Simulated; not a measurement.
Relaxation of Sn(OH)3 (intended: SMILES [OH][Sn]([OH])[OH]; every atom displaced at random, sigma 0.40 A). Method: B3LYP (VWN5)-D3(BJ)/def2-TZVP with def2 ECPs, unrestricted as run.

Input:
```yaml
crystal:
  periodic: [false, false, false]
  atoms:
    - { symbol: Sn, position_ang: [0.0724, -0.2303, 0.3805] }
    - { symbol: O, position_ang: [1.2306, 0.0312, -1.0495] }
    - { symbol: H, position_ang: [2.9989, -1.144, -0.6686] }
    - { symbol: O, position_ang: [0.5031, -1.2612, 1.1734] }
    - { symbol: H, position_ang: [-0.9029, -0.8965, 2.3328] }
    - { symbol: O, position_ang: [-1.5351, 1.4317, -0.8895] }
    - { symbol: H, position_ang: [-2.3669, 2.0691, -1.279] }
basis:
  gaussian: { orbitals: def2-TZVP }
hamiltonian:
  xc: b3lyp5
  dispersion: d3bj
magnetization:
  spin_polarized: true
  initial_magnetization: 1
relax:
  f_tol: 0.004
  max_steps: 150
  escape_saddle: false
```

Output:

```
[...]
relax step  37: F+E_penalty+E_count = -12022.36603301 eV  Δ(F+E_penalty+E_count) = -8.039e-4 eV  max|allowed force component| = 2.400e-2 eV/Å  Δτ_max = 0.0418 Å  (34 SCF iters, accepted)
these checks for a lower state are left out or cut short: starts, cluster_reference, orbital_swaps, neighbouring_geometries, increment
integrals: 0.07 GiB planned
1017 factors; their error is unknown
mean field: 0.87 GiB planned
mean field -12022.15901741 eV, -441.8061949778 hartree, gradient 2.3e-5 eV, S^2 0.755125; 0 other end points of the search recorded, 0 dependent functions left out
the calculation of the forces begins
reference -12022.15925864 eV, -441.8062038426 hartree; 25, 24 occupied and 136, 137 virtual orbitals, 1017 factors
relax step  38: F+E_penalty+E_count = -12022.36647242 eV  Δ(F+E_penalty+E_count) = -4.394e-4 eV  max|allowed force component| = 1.204e-1 eV/Å  Δτ_max = 0.0411 Å  (36 SCF iters, accepted)
these checks for a lower state are left out or cut short: starts, cluster_reference, orbital_swaps, neighbouring_geometries, increment
integrals: 0.07 GiB planned
1017 factors; their error is unknown
mean field: 0.87 GiB planned
mean field -12022.15961834 eV, -441.8062170614 hartree, gradient 1.3e-5 eV, S^2 0.755107; 0 other end points of the search recorded, 0 dependent functions left out
the calculation of the forces begins
reference -12022.15985952 eV, -441.8062259249 hartree; 25, 24 occupied and 136, 137 virtual orbitals, 1017 factors
relax step  39: F+E_penalty+E_count = -12022.36716796 eV  Δ(F+E_penalty+E_count) = -6.955e-4 eV  max|allowed force component| = 5.251e-3 eV/Å  Δτ_max = 0.0427 Å  (37 SCF iters, accepted)
these checks for a lower state are left out or cut short: starts, cluster_reference, orbital_swaps, neighbouring_geometries, increment
integrals: 0.07 GiB planned
1017 factors; their error is unknown
mean field: 0.88 GiB planned
mean field evaluation 544: about -12022.1594 eV, gradient 3.8e-3 eV
mean field -12022.15941840 eV, -441.8062097138 hartree, gradient 1.6e-5 eV, S^2 0.755135; 0 other end points of the search recorded, 0 dependent functions left out
the calculation of the forces begins
reference -12022.15965951 eV, -441.8062185747 hartree; 25, 24 occupied and 136, 137 virtual orbitals, 1017 factors
relax step  40: F+E_penalty+E_count = -12022.36712115 eV  Δ(F+E_penalty+E_count) = +4.681e-5 eV  max|allowed force component| = 5.846e-2 eV/Å  Δτ_max = 0.0283 Å  (37 SCF iters, rejected (line search))
these checks for a lower state are left out or cut short: starts, cluster_reference, orbital_swaps, neighbouring_geometries, increment
integrals: 0.07 GiB planned
1017 factors; their error is unknown
mean field: 0.87 GiB planned
mean field -12022.15971468 eV, -441.8062206020 hartree, gradient 2.1e-5 eV, S^2 0.755100; 0 other end points of the search recorded, 0 dependent functions left out
the calculation of the forces begins
reference -12022.15995586 eV, -441.8062294652 hartree; 25, 24 occupied and 136, 137 virtual orbitals, 1017 factors
relax step  41: F+E_penalty+E_count = -12022.36725893 eV  Δ(F+E_penalty+E_count) = -9.097e-5 eV  max|allowed force component| = 7.077e-3 eV/Å  Δτ_max = 0.0138 Å  (35 SCF iters, accepted)
these checks for a lower state are left out or cut short: starts, cluster_reference, orbital_swaps, neighbouring_geometries, increment
integrals: 0.07 GiB planned
1017 factors; their error is unknown
mean field: 0.87 GiB planned
mean field -12022.15948536 eV, -441.8062121745 hartree, gradient 2.5e-5 eV, S^2 0.755101; 0 other end points of the search recorded, 0 dependent functions left out
the calculation of the forces begins
reference -12022.15972650 eV, -441.8062210364 hartree; 25, 24 occupied and 136, 137 virtual orbitals, 1017 factors
relax step  42: F+E_penalty+E_count = -12022.36721418 eV  Δ(F+E_penalty+E_count) = +4.476e-5 eV  max|allowed force component| = 1.059e-1 eV/Å  Δτ_max = 0.0409 Å  (36 SCF iters, rejected (line search))
these checks for a lower state are left out or cut short: starts, cluster_reference, orbital_swaps, neighbouring_geometries, increment
integrals: 0.07 GiB planned
1017 factors; their error is unknown
mean field: 0.87 GiB planned
mean field -12022.15953166 eV, -441.8062138760 hartree, gradient 2.0e-5 eV, S^2 0.755113; 0 other end points of the search recorded, 0 dependent functions left out
the calculation of the forces begins
reference -12022.15977281 eV, -441.8062227382 hartree; 25, 24 occupied and 136, 137 virtual orbitals, 1017 factors
relax step  43: F+E_penalty+E_count = -12022.36723682 eV  Δ(F+E_penalty+E_count) = +2.211e-5 eV  max|allowed force component| = 1.325e-2 eV/Å  Δτ_max = 0.0069 Å  (35 SCF iters, rejected (line search))
these checks for a lower state are left out or cut short: starts, cluster_reference, orbital_swaps, neighbouring_geometries, increment
integrals: 0.07 GiB planned
1017 factors; their error is unknown
mean field: 0.88 GiB planned
mean field -12022.15971124 eV, -441.8062204756 hartree, gradient 2.0e-5 eV, S^2 0.755103; 0 other end points of the search recorded, 0 dependent functions left out
the calculation of the forces begins
reference -12022.15995242 eV, -441.8062293387 hartree; 25, 24 occupied and 136, 137 virtual orbitals, 1017 factors
relax step  44: F+E_penalty+E_count = -12022.36728797 eV  Δ(F+E_penalty+E_count) = -2.904e-5 eV  max|allowed force component| = 3.423e-3 eV/Å  Δτ_max = 0.0033 Å  (36 SCF iters, accepted)
these checks for a lower state are left out or cut short: starts, cluster_reference, orbital_swaps, neighbouring_geometries, increment
integrals: 0.07 GiB planned
1017 factors; their error is unknown
mean field: 0.88 GiB planned
mean field evaluation 576: about -12022.0909 eV, gradient 6.1e-3 eV
mean field -12022.15972941 eV, -441.8062211431 hartree, gradient 2.3e-5 eV, S^2 0.755100; 0 other end points of the search recorded, 0 dependent functions left out
the calculation of the forces begins
reference -12022.15997057 eV, -441.8062300056 hartree; 25, 24 occupied and 136, 137 virtual orbitals, 1017 factors
relax step  45: F+E_penalty+E_count = -12022.36736337 eV  Δ(F+E_penalty+E_count) = -7.540e-5 eV  max|allowed force component| = 1.825e-2 eV/Å  Δτ_max = 0.0233 Å  (36 SCF iters, accepted)
these checks for a lower state are left out or cut short: starts, cluster_reference, orbital_swaps, neighbouring_geometries, increment
integrals: 0.07 GiB planned
1017 factors; their error is unknown
mean field: 0.88 GiB planned
mean field -12022.15972748 eV, -441.8062210725 hartree, gradient 1.9e-5 eV, S^2 0.755097; 0 other end points of the search recorded, 0 dependent functions left out
the calculation of the forces begins
reference -12022.15996863 eV, -441.8062299346 hartree; 25, 24 occupied and 136, 137 virtual orbitals, 1017 factors
relax step  46: F+E_penalty+E_count = -12022.36737076 eV  Δ(F+E_penalty+E_count) = -7.388e-6 eV  max|allowed force component| = 9.242e-3 eV/Å  Δτ_max = 0.0042 Å  (36 SCF iters, accepted)
these checks for a lower state are left out or cut short: starts, cluster_reference, orbital_swaps, neighbouring_geometries, increment
integrals: 0.07 GiB planned
1017 factors; their error is unknown
mean field: 0.88 GiB planned
mean field -12022.15972647 eV, -441.8062210353 hartree, gradient 1.8e-5 eV, S^2 0.755095; 0 other end points of the search recorded, 0 dependent functions left out
the calculation of the forces begins
reference -12022.15996761 eV, -441.8062298971 hartree; 25, 24 occupied and 136, 137 virtual orbitals, 1017 factors
relax step  47: F+E_penalty+E_count = -12022.36737265 eV  Δ(F+E_penalty+E_count) = -1.886e-6 eV  max|allowed force component| = 6.714e-4 eV/Å  Δτ_max = 0.0022 Å  (29 SCF iters, accepted)
integrals: 0.07 GiB planned
1017 factors; their error is unknown
mean field: 0.88 GiB planned
mean field evaluation 608: about -12022.1597 eV, gradient 1.8e-2 eV
mean field -12022.15972647 eV, -441.8062210353 hartree, gradient 2.1e-5 eV, S^2 0.755095; 1 other end points of the search recorded, 0 dependent functions left out
the calculation of the forces begins
reference -12022.15996761 eV, -441.8062298971 hartree; 25, 24 occupied and 136, 137 virtual orbitals, 1017 factors
Total energy: -12022.36761379 eV, -441.8138607534 hartree
Atom 0 at     0.275977     0.557231     0.403899 Å, force    -0.000473     0.000487    -0.000671 eV/Å
Atom 1 at     1.441352     0.046690    -1.130349 Å, force     0.000127    -0.000163     0.000374 eV/Å
Atom 2 at     2.076236    -0.644695    -0.902648 Å, force     0.000187     0.000024    -0.000259 eV/Å
Atom 3 at     0.012474    -1.117216     1.452415 Å, force     0.000003    -0.000341     0.000120 eV/Å
Atom 4 at    -0.868068    -1.177159     1.844821 Å, force    -0.000087     0.000058     0.000032 eV/Å
Atom 5 at    -1.502940     0.971359    -0.394044 Å, force     0.000169    -0.000027     0.000412 eV/Å
Atom 6 at    -1.434931     1.363789    -1.273993 Å, force     0.000074    -0.000037    -0.000007 eV/Å
Dipole moment:     0.105460     0.212864     0.154468 e Å
```

Vibrations at the relaxed geometry, end of the output:

```
the calculation of the forces begins
reference -12022.15984065 eV, -441.8062252311 hartree; 25, 24 occupied and 136, 137 virtual orbitals, 1017 factors
Total energy: -12022.36761269 eV, -441.8138607129 hartree
Atom 0 at     0.275977     0.557231     0.403899 Å, force    -0.000436     0.000787    -0.000474 eV/Å
Atom 1 at     1.441352     0.046690    -1.130349 Å, force     0.000150    -0.000259     0.000376 eV/Å
Atom 2 at     2.076236    -0.644695    -0.902648 Å, force     0.000146    -0.000010    -0.000289 eV/Å
Atom 3 at     0.012474    -1.117216     1.452414 Å, force    -0.000032    -0.000388    -0.000052 eV/Å
Atom 4 at    -0.868068    -1.177159     1.844821 Å, force    -0.000077     0.000087     0.000044 eV/Å
Atom 5 at    -1.502940     0.971359    -0.394044 Å, force     0.000184    -0.000180     0.000390 eV/Å
Atom 6 at    -1.434931     1.363789    -1.273993 Å, force     0.000066    -0.000037     0.000006 eV/Å
Dipole moment:     0.105458     0.212863     0.154467 e Å
Vibrations: 86.82 87.02 129.40 186.06 214.85 214.89 556.81 566.98 567.03 798.03 812.41 812.45 3793.46 3793.52 3795.37 cm⁻¹, zero-point energy 1.017607 eV
```

Outcome: the intended bonds are there; minimum. Spin–orbit coupling is left out, which matters for heavy atoms. <S²> = 0.76. Bonds are judged by distance (1.2 times the sum of covalent radii, 1.32 for bridging hydrogen, 1.5 where pieces are held stiffly; atoms across a flat four-ring of two O, N, S or halogen bridges, and doubly bridged s-block atoms, are not joined).
